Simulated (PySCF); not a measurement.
In, charge +1, singlet (core potentials on In).

Here is a job for PySCF.
```python
from pyscf import gto, scf, dft, solvent

mol = gto.Mole()
mol.atom = '''
    In    0.00000000    0.00000000    0.00000000
'''
mol.basis = 'def2-svp'
mol.ecp = {'In': 'def2-svp'}
mol.charge = 1
mol.verbose = 4
mol.build()

mf = dft.RKS(mol)
mf.xc = 'm062x'
mf = mf.PCM()
mf.with_solvent.method = 'IEF-PCM'
mf.with_solvent.eps = 32.613
mf.kernel()
mf.analyze()
```

**Question.** What does this run give for the number of basis functions, HOMO-LUMO gap, HOMO energy, total energy?

**Answer.** 
The number of basis functions is 26 and the HOMO-LUMO gap is 9.10 eV. The HOMO energy comes out as -10.18 eV and the total energy is -189.955958 Ha.
